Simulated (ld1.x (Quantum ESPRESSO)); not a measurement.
## Pseudopotential generation for Pt (Z = 78): RRKJ, PBE, scalar-relativistic.

Input for ld1.x (Quantum ESPRESSO) 7.5:

```
&input
   title='Pt', zed=78., rel=1, dft='PBE', iswitch=3,
   config='[Xe] 4f13.5 5d9.5 6s1 6p0',
   nld=4, rlderiv=1.85, eminld=-10.0, emaxld=5.0, deld=0.04
 /
 &inputp
   pseudotype=2, tm=.false., lloc=-2, rcloc=0.45,
   nlcc=.true., new_core_ps=.true.,
   file_pseudopw='Pt.UPF', file_wfcaegen='ae.wfc', file_wfcncgen='nc.wfc', file_beta='beta', file_chi='chi'
 /
4
5S  1  0   2.00   0.00  0.40  0.40  0.0
5P  2  1   6.00   0.00  1.05  1.05  0.0
5D  3  2   9.50   0.00  1.70  1.70  0.0
4F  4  3  13.50   0.00  0.75  0.75  0.0
 &test
   configts(1)='4f13.5 5s2 5p6 5d9.5 6s1 6p0'
 /
```

Command:

```bash
ld1.x < Pt.in > Pt.out
```

Output (shortened: banner, matrices, multipoles, cross overlaps and the repeated all-electron block are left out):

```
[... start of the log left out ...]
     s(3D/3D) =  1.000000  <r> =   0.1705  <r2> =    0.0340  r(max) =   0.1396
     s(5S/5S) =  1.000000  <r> =   0.9466  <r2> =    1.0057  r(max) =   0.8657
     s(5P/5P) =  1.000000  <r> =   1.0954  <r2> =    1.3587  r(max) =   0.9688
     s(4D/4D) =  1.000000  <r> =   0.4669  <r2> =    0.2519  r(max) =   0.4193
     s(4F/4F) =  1.000000  <r> =   0.5108  <r2> =    0.3170  r(max) =   0.3842
     s(5D/5D) =  1.000000  <r> =   1.6618  <r2> =    3.3565  r(max) =   1.2439
     s(6S/6S) =  1.000000  <r> =   2.9207  <r2> =    9.8604  r(max) =   2.3532
     s(6P/6P) =  1.000000  <r> =   5.0852  <r2> =   31.4291  r(max) =   3.6906

     ------------------------ End of All-electron run ------------------------

     --------------------- Generating NC pseudopotential ---------------------

      Generating local potential from pseudized AE potential:
      Matching radius rcloc =   0.4500
      Enforcing V''(0)=0 (lloc=-2)

      Local pseudo, rcloc= 0.446 Estimated cut-off energy=   153.78 Ry

      Computing core charge for nlcc:

       r > 0.28 : true rho core
      Core charge pseudized with two Bessel functions
      Integrated core pseudo-charge :  33.79
     Message from routine compute phi:
     negative determinant

      ld=  -9.705361 f2ae 41.910308 faenor  0.076064
           0        1278        1277   98.819126424468294

 %%%%%%%%%%%%%%%%%%%%%%%%%%%%%%%%%%%%%%%%%%%%%%%%%%%%%%%%%%%%%%%%%%%%%%%%%%%%%%
     Error in routine compute_chi (1):
     n is too large
 %%%%%%%%%%%%%%%%%%%%%%%%%%%%%%%%%%%%%%%%%%%%%%%%%%%%%%%%%%%%%%%%%%%%%%%%%%%%%%

     stopping ...
```

The run stopped because the Bessel-function wave could not be built (negative determinant in compute_phi), and the routine for χ then failed on it.

The run took about 0.8 s on one core of a shared server CPU.
